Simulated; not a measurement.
Neutral oganesson, configuration [Rn] 5f14 6d10 7s2 7p6 (a chosen configuration; the ground configuration is not known).

Method: scalar-relativistic Kohn-Sham, PBE, spin-polarised, spherical densities, finite nucleus; Fermi nuclear charge, rms radius 6.14 fm (estimated from 0.836 A^(1/3) + 0.57 fm); computed with a radial shooting solver on a logarithmic mesh with Libxc functionals.

Energy parts (hartree):
| part | energy |
|---|---|
| total | -54157.1532 |
| kinetic | 75574.4539 |
| electron-nucleus | -147804.6111 |
| Hartree | 18829.2594 |
| exchange-correlation | -756.2554 |

Orbitals (lengths in bohr, moments of r in powers of bohr; <r^-3> diverges for s and p1/2; r(max) is where P^2 peaks):
| orbital | occ. | eigenvalue (hartree) | <r^-3> | r(max) | <r> | <r^2> |
|---|---|---|---|---|---|---|
| 1s | 2 | -8183.804 | - | 0.004488 | 0.008801 | 0.0001153 |
| 2s | 2 | -1713.506 | - | 0.03068 | 0.03707 | 0.001664 |
| 2p | 6 | -1232.497 | 151000 | 0.02960 | 0.03876 | 0.001858 |
| 3s | 2 | -465.7255 | - | 0.08998 | 0.09761 | 0.01098 |
| 3p | 6 | -338.3948 | 40700 | 0.1006 | 0.1092 | 0.01390 |
| 3d | 10 | -269.7669 | 3268 | 0.08394 | 0.1015 | 0.01202 |
| 4s | 2 | -137.1903 | - | 0.2001 | 0.2081 | 0.04896 |
| 4p | 6 | -96.10248 | 12100 | 0.2291 | 0.2385 | 0.06463 |
| 4d | 10 | -70.06738 | 922.7 | 0.2324 | 0.2469 | 0.06998 |
| 4f | 14 | -47.01771 | 216.4 | 0.1949 | 0.2330 | 0.06240 |
| 5s | 2 | -37.95822 | - | 0.3962 | 0.4069 | 0.1851 |
| 5p | 6 | -24.09003 | 3602 | 0.4618 | 0.4780 | 0.2563 |
| 5d | 10 | -14.39893 | 247.7 | 0.5062 | 0.5352 | 0.3238 |
| 6s | 2 | -8.14826 | - | 0.7669 | 0.8025 | 0.7162 |
| 5f | 14 | -5.69295 | 45.67 | 0.5453 | 0.6110 | 0.4301 |
| 6p | 6 | -4.11511 | 835.8 | 0.9350 | 1.000 | 1.115 |
| 6d | 10 | -1.32646 | 41.28 | 1.147 | 1.299 | 1.910 |
| 7s | 2 | -1.02043 | - | 1.615 | 1.791 | 3.587 |
| 7p | 6 | -0.26144 | 93.26 | 2.264 | 2.696 | 8.292 |

The highest occupied level is 7p at -7.114 eV. Summed over all electrons, <r^2> = 97.62 bohr^2, which gives a Langevin (diamagnetic) susceptibility term of -77.3 x 10^-6 cm^3/mol. The density falls to 0.001 e/bohr^3 at r = 4.78 bohr.

Run time: the run behind this took 6.3 s on one thread (processor not recorded).
